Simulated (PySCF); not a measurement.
Si(F)2(Me)2 (C₂H₆F₂Si), SMILES C[Si](C)(F)F. Atoms are numbered in the order given.

```xyz
11

C      1.5649     0.0000     0.9619
Si     0.0000     0.0000    -0.0275
C     -1.5649     0.0000     0.9619
F      0.0000    -1.2955    -1.0100
F      0.0000     1.2955    -1.0100
H      1.6196     0.8921     1.6059
H      2.4448     0.0000     0.2999
H      1.6196    -0.8921     1.6059
H     -2.4448     0.0000     0.2999
H     -1.6196     0.8921     1.6059
H     -1.6196    -0.8921     1.6059
```

Geometry optimised at ωB97X-D3(BJ)/def2-SVP.

Method: r2SCAN/def2-TZVP run with PySCF.

ESP charges are fitted to the potential on shells at 1.4 to 2.0 van der Waals radii. Atomic charges (e):

```csv
atom,ESP fit,Mulliken,meta-Löwdin,IAO,Löwdin
C1,-0.86,-0.49,-0.66,-0.80,-0.43
Si2,1.14,0.85,1.46,1.64,0.03
C3,-0.86,-0.49,-0.66,-0.80,-0.43
F4,-0.36,-0.34,-0.51,-0.54,0.00
F5,-0.36,-0.34,-0.51,-0.54,0.00
H6,0.21,0.13,0.14,0.17,0.14
H7,0.22,0.14,0.15,0.17,0.14
H8,0.21,0.13,0.14,0.17,0.14
H9,0.22,0.14,0.15,0.17,0.14
H10,0.21,0.13,0.14,0.17,0.14
H11,0.21,0.13,0.14,0.17,0.14
```

Task: Give the Mayer and Wiberg (Löwdin basis) orders of the bonds. (The exact figures need the calculation; the answer reports its results.)

Result: 
| bond | Mayer | Wiberg |
|---|---|---|
| C1–Si2 | 1.02 | 1.20 |
| Si2–C3 | 1.02 | 1.20 |
| Si2–F4 | 1.07 | 1.65 |
| Si2–F5 | 1.07 | 1.65 |
| C1–H6 | 0.94 | 0.89 |
| C1–H7 | 0.95 | 0.89 |
| C1–H8 | 0.94 | 0.89 |
| C3–H9 | 0.95 | 0.89 |
| C3–H10 | 0.94 | 0.89 |
| C3–H11 | 0.94 | 0.89 |
